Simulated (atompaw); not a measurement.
# Logarithmic derivatives: tantalum (Ta), PAW (atompaw)

atompaw 4.2.0.5 input, output lines left out:

```
Ta 73
GGA-PBESOL scalarrelativistic loggrid 2001 logderivrange -4 5 226
6 6 5 4 0 0
6 1 0
5 2 3
0 0 0
c
c
c
c
c
v
c
c
c
c
v
c
c
v
v
3
3.00 2.95 2.35 2.90
y
1.7
n
y
2.7
n
y
1.6
n
y
0.25
n
custom polynom2 7 10 vanderbiltortho besselshape
4 1 troulliermartins
3.00
3.00
3.00
3.00
3.00
1.85
1.15
1.15
```

The phase is arctan(r·u′/u) with u = r·R(r), unwrapped; energies in Ry, scanned from -4 to 5 Ry. A pole is an energy at which the radial function vanishes at the test radius. The pseudo phase is shifted by a multiple of π to meet the all-electron one at the reference energy, and phase errors are pseudo minus all-electron; the curves can meet again beyond the range given. Levels narrower than the energy grid can be missing from the lists of poles. Where the grid stepped over a known ghost or core level, its pole and its step of π were put in at the level’s energy. n/a: not evaluated, since a narrow level or a reset projector energy made the automatic matching unsafe.

**Question.** For each channel, where are the poles, and over which energies does the pseudopotential scatter like the atom?

**Answer.**

| channel | radius (bohr) | reference energy (Ry) | poles, all-electron | poles, pseudo | unbroken range about the reference energy with phases within 0.05 rad | phase error 1 Ry above the reference energy (rad) |
| --- | --- | --- | --- | --- | --- | --- |
| s | 3.02 | -0.40 | 1.16 | -0.58, 1.16 | -0.6 to 3.8 | +0.001 |
| p | 3.02 | -0.10 | -2.86, 2.45 | 2.43 | above -2.6 | -0.009 |
| d | 3.02 | -0.27 | 0.13, 4.75 | -0.39, 0.19 | -0.3 to 2.0 | +0.019 |
| f | 3.02 | -1.82 | 2.99 | 3.01 | n/a | n/a |

A Bessel basis up to 400 Ry misses an occupied level by 0.25 Ry, so cutoffs were not judged. Note: ghost states, extra bound levels that the all-electron valence spectrum of the same l lacks: s at -7.9 eV, d at -5.4 eV (other channels not judged).

Phases in the d channel:

```csv
E (Ry),all-electron,pseudo
-4.00,1.402,4.535
-3.52,1.390,4.521
-3.04,1.375,4.503
-2.56,1.356,4.480
-2.08,1.329,4.446
-1.60,1.285,4.390
-1.12,1.199,4.271
-0.64,0.876,3.755
-0.16,-1.261,-1.238
0.32,-1.660,-1.630
0.80,-1.806,-1.789
1.28,-1.981,-1.975
1.76,-2.409,-2.405
2.24,-3.644,-3.545
2.72,-4.306,-4.224
3.20,-4.508,-4.443
3.68,-4.603,-4.544
4.16,-4.661,-4.604
4.64,-4.704,-4.643
```

Time and hardware: the atompaw run behind this took 22 s (wall time) on one thread (processor not recorded).
